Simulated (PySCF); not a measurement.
Work out the structure from these simulated measurements.

Elements present: C, H, P and Se. Monoisotopic mass: 193.9764 u.

| Quantity | Value |
| --- | --- |
| Rotational structure | rotational constants A, B, C: 1.687, 0.736, 0.610 GHz [PBE0-D3(BJ)/def2-SVP] |
| Polarisability | 126.7 au [CAM-B3LYP/def2-SVPD] |
| Valence photoelectron | vertical ionisation energy: 7.96 eV [ΔSCF CAM-B3LYP/def2-SVPD] |
| NMR, other nuclei | isotropic shieldings of nuclei other than C and H, by class: 295 (1 P), 2108 (1 Se) ppm [GIAO KT2/pcSseg-1] |
| 1H NMR | chemical shifts (computed TMS as zero) by class: 2.94 (1 H), 2.81 (1 H), 2.67 (1 H), 2.35 (1 H), 1.68 (3 H), 1.27 (3 H), 1.15 (1 H) ppm [GIAO KT2/pcSseg-1] |
| Triplet | lowest triplet excitation (Tamm–Dancoff): 4.51 eV [TDA CAM-B3LYP/def2-SVPD] |
| UV, strongest line | among the 10 lowest singlet transitions: S4 at 5.74 eV (216 nm, f = 0.067) [TDDFT CAM-B3LYP/def2-SVPD] |
| Dipole | 4.79 D [CAM-B3LYP/def2-SVPD] |
| 13C NMR | chemical shifts (computed TMS as zero) by class: 72.8 (1 C), 71.0 (1 C), 34.5 (1 C), 30.2 (1 C), 19.1 (1 C), 7.6 (1 C) ppm [GIAO KT2/pcSseg-1] |

Gas-phase values; electronic properties from PySCF, density fitting. Levels stand in brackets. Isolated species at its PBE0-D3(BJ)/def2-SVP geometry (one conformer only). The calculation is non-relativistic and has no spin–orbit coupling, an omission that weighs most on selenium. NMR classes are plain means over equivalent atoms (diastereotopic ones count apart unless rotation or inversion swaps them), as if these changed places fast.

Task: Which formula fits the mass and the elements?

Result: C6H11PSe (calculated 193.9764). No other formula that holds each of these elements comes within 0.0003 u with a fitting electron parity and a possible valence count.

Task: What is the compound? Reason from the data.

Result: Numbering: `[CH:1]#[C:2][CH2:3][P@@:4]([CH3:5])(=[Se:6])[CH2:7][CH3:8]`. 6 carbons fall into 6 classes; from least to most shielded: alkyne carbon [C2] (72.8 ppm), terminal alkyne carbon [C1] (71.0 ppm), sp3 carbon bound to phosphorus [C3] (34.5 ppm), sp3 carbon bound to phosphorus [C7] (30.2 ppm), sp3 carbon bound to phosphorus [C5] (19.1 ppm), methyl carbon [C8] (7.6 ppm). Hydrogen classes from least to most shielded: 1 H on an sp3 carbon bound to phosphorus, C3 (2.94 ppm), 1 H on an sp3 carbon bound to phosphorus, C3 (2.81 ppm), 1 H on an sp3 carbon bound to phosphorus, C7 (2.67 ppm), 1 H on a terminal alkyne carbon, C1 (2.35 ppm), 3 H on an sp3 carbon bound to phosphorus, C5 (1.68 ppm, a mean of values up to 1.0 ppm apart in this geometry), 3 H on a methyl carbon, C8 (1.27 ppm, a mean of values up to 1.3 ppm apart in this geometry), 1 H on an sp3 carbon bound to phosphorus, C7 (1.15 ppm). The other shieldings belong to: 295 ppm, phosphorus bonded to 3 C and Se [P4]; 2108 ppm, selenium bonded to P [Se6]. The first electron is taken from the HOMO, whose largest Löwdin shares are 0.78 on the selenium bonded to P, 0.13 on the phosphorus bonded to 3 C and Se and 0.04 on an sp3 carbon bound to phosphorus. The optimised geometry has point group C1 and is an asymmetric top. Structure: `C#CC[P@@](C)(=[Se])CC`. Computed isomers that give other values at the same levels: `[Se]=[P@]12CC[C@H](CC1)C2` (rotational constant A: 2.785 GHz; this holds for the one conformer computed); `CC1=C(C)[P@@H](=[Se])CC1` (rotational constant A: 2.373 GHz; this holds for the one conformer computed); `CCC1=CC[P@@H](=[Se])C1` (13C chemical shifts (computed TMS as zero) by class: 143.8 (1 C), 120.0 (1 C), 43.9 (1 C), 43.4 (1 C), 33.7 (1 C), 15.5 (1 C) ppm). The assignments are read from this structure; whether some other isomer fits the data as well wasn't checked. The mirror image fits equally.

Shape of the structure used: `[CH:1]#[C:2][CH2:3][P@@:4]([CH3:5])(=[Se:6])[CH2:7][CH3:8]`: C2–C3–P4–C5 55°, C3–P4–C7–C8 178°.

Wall time of the runs with 19 atoms in the input: KT2/pcSseg-1 NMR shielding (2 runs), 52 to 59 s each; PBE0-D3(BJ)/def2-SVP geometry optimisation (3 runs), 89 s to 7.2 min each; TDDFT CAM-B3LYP/def2-SVPD, 4.1 min. They ran on one thread of various Arm Neoverse processors. Each time covers all that its run computed. The hosts were shared, so the times are rough.
